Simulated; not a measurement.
Correlation energies from several functionals, in hartree. Species: Rg [Rn] 5f14 6d10 7s1; Mo [Kr] 4d5 5s1; Tb4+ [Xe] 4f7; Zn [Ar] 3d10 4s2. Calculated with a radial shooting solver on a logarithmic mesh with Libxc functionals: non-relativistic Kohn-Sham, PBE, spin-polarised, spherical densities, point nucleus. Every spin shell is full or empty, so the densities are truly spherical. Functionals are evaluated on that one density, not self-consistently.

functional       Rg       Mo     Tb4+       Zn
PW92        -12.087  -3.8153  -6.2281  -2.6529
PZ          -12.103  -3.8080  -6.2208  -2.6488
Wigner      -6.0209  -2.0736  -3.2331  -1.5846
Chachiyo    -11.967  -3.7593  -6.1462  -2.6119
PBE         -7.3495  -2.0813  -3.5459  -1.4010
PBEsol      -8.1628  -2.3691  -3.9917  -1.6077
AM05        -11.469  -3.5428  -5.8395  -2.4416
OP (B88)    -6.1180  -1.9303  -3.1736  -1.3753
TPSS        -7.3429  -2.0780  -3.5471  -1.4054
r2SCAN      -7.4001  -2.1040  -3.5859  -1.4339
B95         -9.1889  -2.5043  -4.4081  -1.6757
Tao-Mo      -7.2214  -1.9983  -3.4516  -1.3362

Time and hardware: 4 timed runs behind this took 0.27 to 0.54 s of wall time each, on one thread (processor not recorded).
